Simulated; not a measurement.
No IV, 99 electrons, occupied as [Rn] 5f13. Calculated with a radial shooting solver on a logarithmic mesh with Libxc functionals: Dirac Kohn-Sham, BLYP, spin-unpolarised, spherical densities, point nucleus; open shells fill j = l - 1/2 first.

Radial electron density D(r) = 4 pi r^2 rho(r):

r (bohr)  D(r) (e/bohr)
0.001457          63.75
0.001991          86.55
0.00272           112.9
0.003716          139.6
0.005076          160.8
0.006935          169.7
0.009474          163.2
0.01294           149.2
0.01768           148.1
0.02416           172.9
0.03274           200.3
0.04473           191.3
0.0611            165.7
0.08348           186.7
0.114             195.5
0.1558            141.6
0.2128            143.8
0.2908            136.7
0.3972            70.44
0.5427            55.28
0.7414            45.30
1.013             26.18
1.373             13.85
1.875             4.963
2.562            0.9283
3.5             0.07373
4.782          0.001787

D(r) has 5 maxima, at r = 0.00705, 0.0360, 0.102, 0.246, 0.543 bohr, and minima at 0.0156, 0.0631, 0.178, 0.521 bohr, inside which lie 2.15, 10.71, 30.37, 64.65 electrons.

Timing: the calculation behind this needed 0.22 s of wall time on one thread (processor not recorded).
